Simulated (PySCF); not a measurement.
PySCF was given this input:
```python
from pyscf import gto, scf, dft

mol = gto.Mole()
mol.atom = '''
    O    -0.95681355    0.20131402   -1.86622456
    C    -0.81995460    0.09396599   -0.66925929
    C    -0.68660874    1.30023976    0.26123098
    C     0.77067646    1.15169514    0.37646530
    C     1.27255642    0.00826442    1.17194038
    C     0.87401466   -1.29884919    0.45123550
    C    -0.60129775   -1.21925720    0.05490010
    H    -1.00011768    2.21462533   -0.23542150
    H    -1.21774724    1.14909270    1.19970155
    H     1.40889838    1.62628220   -0.34826660
    H     2.35516696    0.05010118    1.29024741
    H     0.81056252    0.00753765    2.16444418
    H     1.47944774   -1.40772024   -0.45044892
    H     1.05612663   -2.16096624    1.09584592
    H    -0.86317371   -2.04160412   -0.61128222
    H    -1.23097369   -1.26421439    0.94589887
'''
mol.basis = 'sto-3g'
mol.spin = 1
mol.verbose = 5
mol.build()

mf = dft.UKS(mol)
mf.xc = 'pw6b95'
mf.kernel()
mf.analyze()
```

Problem. Give the dipole moment at the level PW6B95/STO-3G (PySCF).

Solution. 1.74 D

Problem. What is the computed <S^2> (PW6B95/STO-3G)?

Solution. 0.763

Problem. Give the HOMO energy at the level PW6B95/STO-3G.

Solution. -3.24 eV

Problem. What number of basis functions does PW6B95/STO-3G give?

Solution. 44

Problem. Estimate the total energy that PW6B95/STO-3G returns for this input.

Solution. -305.7455 Eh

These values belong to the state on which the SCF converged, which isn't shown to be the lowest.

Problem. Roughly what does it cost on one core?

Solution. around 26 core-seconds (rough).
